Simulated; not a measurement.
All-electron atom: Lr XXVII in [Xe] 4f14 5d9. Calculated with a radial shooting solver on a logarithmic mesh with Libxc functionals: scalar-relativistic Kohn-Sham, LDA (Slater exchange, VWN5 correlation), spin-polarised, spherical densities, finite nucleus; open shells are filled with parallel spins first (spin-orbit coupling, left out, can overturn this in heavy ions); Fermi nuclear charge, rms radius 5.95 fm (estimated from 0.836 A^(1/3) + 0.57 fm).

Normalised radial functions P(r) = r R(r), r in bohr:

```
   r/bohr * 5s down (the largest magnitude, 1.69, reaches the edge; | marks zero)
 0.001115                             |   *
 0.001277                             |   *
 0.001463                             |   *
 0.001676                             |    *
 0.001936                             |    *
 0.002218                             |    *
 0.002541                             |    *
 0.002911                             |     *
 0.003336                             |     *
 0.003821                             |     *
 0.004413                             |     *
 0.005056                             |     *
 0.005793                             |    *
 0.006637                             |    *
 0.007604                             |   *
 0.008711                             |  *
 0.009981                             | *
  0.01153                             |*
  0.01321                            *|
  0.01513                           * |
  0.01733                         *   |
  0.01986                       *     |
  0.02275                      *      |
  0.02628                     *       |
   0.0301                     *       |
  0.03449                     *       |
  0.03951                       *     |
  0.04527                         *   |
  0.05186                             *
   0.0599                             |   *
  0.06862                             |       *
  0.07862                             |          *
  0.09007                             |           *
   0.1032                             |          *
   0.1182                             |      *
   0.1365                             *
   0.1564                      *      |
   0.1792                *            |
   0.2053             *               |
   0.2352              *              |
   0.2695                    *        |
   0.3088                             *
   0.3566                             |           *
   0.4086                             |                    *
   0.4681                             |                          *
   0.5363                             |                          *
   0.6144                             |                      *
   0.7039                             |                *
   0.8129                             |          *
   0.9314                             |     *
    1.067                             |  *
    1.222                             |*
    1.401                             *
    1.605                             *
    1.853                             *
    2.123                             *
    2.432                             *
    2.787                             *
```

5s down: eigenvalue -1139.3 eV, 4 radial nodes at r = 0.0124, 0.0526, 0.137, 0.307 bohr, <r> = 0.520 bohr, 90 % of the charge inside 0.728 bohr.

The calculation behind this took 0.37 s of wall time on one thread (processor not recorded).
